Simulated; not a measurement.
Cost against result

Saddle point of C2H5BF2, closed shell (C₂H₅BF₂ ([CH3][CH2][B]([F])[F]) → BHF₂ ([F][BH][F]) + C₂H₄ (C=C); bonds formed: B1–H4; bonds broken: B1–C2, C3–H4), PBE0-D4/def2-TZVP structure:

| atom | x (Å) | y (Å) | z (Å) |
| --- | --- | --- | --- |
| B1 | -0.5192 | 0.6931 | 0.4368 |
| C2 | 0.9938 | -0.2137 | 0.0751 |
| C3 | -0.0639 | -0.7568 | -0.6356 |
| H4 | -1.4394 | 0.1397 | -0.2474 |
| F5 | -0.3518 | 1.9712 | -0.0193 |
| F6 | -0.7998 | 0.5129 | 1.7628 |
| H7 | 1.6649 | 0.4826 | -0.4080 |
| H8 | 1.3102 | -0.6716 | 1.0018 |
| H9 | -0.5725 | -1.6484 | -0.2871 |
| H10 | -0.2224 | -0.5089 | -1.6789 |

Barriers are electronic and count from the start structure reached by relaxing down the imaginary mode.

Computed with an electronic-structure code (basis: as named in each row); correlated methods freeze the cores. B3LYP uses VWN-RPA correlation. Extrapolation: Hartree–Fock as exp(−7.88 √X), correlation as X^−2.97.

Times are rough, for one single point on 4 threads of a shared host (Intel Xeon).

The estimate by CCSD(T) at an estimated basis limit (MP2 extrapolated from triple and quadruple zeta, plus CCSD(T) − MP2 in triple zeta) is 2.695 eV.

```csv
method,basis,time (s),barrier (eV),method less estimate
HF,STO-3G,under 1,4.791,2.095
PBE-D4,STO-3G,under 1,3.963,1.268
SPW92,def2-SVP,under 1,2.280,-0.415
PBE0-D4,def2-SVP,under 1,2.536,-0.160
B3LYP-D4,6-31G,under 1,2.696,0.001
PBE-D4,def2-SVP,under 1,2.370,-0.326
SPW92,def2-TZVPP,2,2.285,-0.410
BLYP-D4,def2-TZVPP,2,2.487,-0.208
PBE-D4,def2-TZVPP,2,2.375,-0.321
BHLYP-D4,def2-TZVPP,2,2.803,0.107
wB97M-V,def2-SVP,2,2.602,-0.093
B3LYP-D4,def2-TZVPP,2,2.613,-0.083
PBE0-D4,def2-TZVPP,3,2.543,-0.152
r2SCAN-D4,def2-TZVPP,3,2.492,-0.204
CAM-B3LYP-D4,def2-TZVPP,3,2.692,-0.004
r2SCAN0-D4,def2-TZVPP,4,2.610,-0.086
CCSD(T),def2-SVP,6,2.739,0.043
B2PLYP,def2-TZVPP,6,2.671,-0.024
PBE-QIDH,def2-TZVPP,6,2.683,-0.012
RPA on PBE,def2-TZVPP,6,2.604,-0.092
wB97M-V,def2-TZVPP,6,2.610,-0.085
wB97X-V,def2-TZVPP,8,2.661,-0.034
B97M-V,def2-TZVPP,8,2.602,-0.093
MP2,def2-QZVPP,22,2.712,0.016
CCSD(T),def2-TZVPP,74,2.689,-0.007
```

All methods are single points on the PBE0-D4 structures.

T1 diagnostic: at most 0.013.

Labels in which every atom is bracketed show which atoms are joined, not bond orders.
